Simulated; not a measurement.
Reactions of C2H7NO2Si (`OCC(O)=N[SiH3]`).

Calculated with an electronic-structure code (gas phase, PBE0-D4/def2-TZVP geometries, no zero-point term in ΔE). CBS: MP2 limit from def2 TZ/QZ plus the TZ coupled-cluster correction, frozen cores. This one scheme is used for every species, atoms too. Double bonds are as drawn, so ΔE can hold a change between cis and trans. No spin–orbit coupling; open shells (•) take unrestricted orbitals. Spin–orbit coupling would lower the free atoms: a little for C, O, Si. For Br outer-core shells are correlated without core-valence functions, so the limit isn't a true one: a few kJ/mol of doubt a bond, and 10 to 20 or more in all where bonds break to atoms. Scalar relativity is left out up to krypton. One conformer a species, not always the lowest.

```csv
reaction,HF/CBS(def2) (kcal/mol)
`OC/C(O)=N\[SiH3]` + `B[SiH](O)[SiH3]` → `B[SiH]([SiH3])O[SiH3]` + `N=C(O)CO`,-17.3
`OC/C(O)=N\[SiH3]` + `N[SiH](N)N` → `N[SiH](N)N[SiH3]` + `N=C(O)CO`,-2.0
`OC/C(O)=N\[SiH3]` + H₂ → `C/C(O)=N\[SiH3]` + H₂O,-29.4
`OC/C(O)=N\[SiH3]` + `NC(O)(O)F` → `NC(O)(F)O[SiH3]` + `N=C(O)CO`,-10.1
`OC/C(O)=N\[SiH3]` + H–F → `O/C(F)=N/[SiH3]` + CH₃OH,-0.1
`OC/C(O)=N\[SiH3]` + `C=C(N)Br` → `C=C(Br)N[SiH3]` + `N=C(O)CO`,-0.1
`OC/C(O)=N\[SiH3]` + `C[O][Al]([OH])[F]` → `C[O][Al]([F])[O][SiH3]` + `N=C(O)CO`,-19.2
`OC/C(O)=N\[SiH3]` + `O[SiH2]S` → `OCO[SiH2]S` + `O/C=N/[SiH3]`,5.0
`OC/C(O)=N\[SiH3]` + `C[SiH]([AlH2])Cl` → `C[Si]([AlH2])([SiH3])Cl` + `N=C(O)CO`,14.6
`OC/C(O)=N\[SiH3]` → 2 C• + 7 H• + N• + 2 O• + Si•,813.1
```

Problem. Give the CCSD(T)/CBS values in the same order. (Estimate.)

Solution. The calculation gave: -13.5, -1.7, -27.6, -8.0, 8.5, -0.7, -14.1, 7.6, 9.7, 1174.5 kcal/mol.

Largest T1 diagnostic: 0.014, for `O/C=N/[SiH3]`.

Wall times of runs on species here (2 to 14 atoms): PBE0-D4/def2-TZVP relaxation (23 runs), 0.15 s to 5.1 min each on 2 to 4 threads, plus one NVIDIA H100 GPU for 2 of the runs; PBE0-D4/def2-TZVP vibrational analysis (13 runs), 0.15 s to 4 min each on 2 to 4 threads. They ran on various AMD EPYC, Arm Neoverse and Intel Xeon processors (where recorded). Some hosts and some GPUs were shared, so the times are rough. The program was a development build.
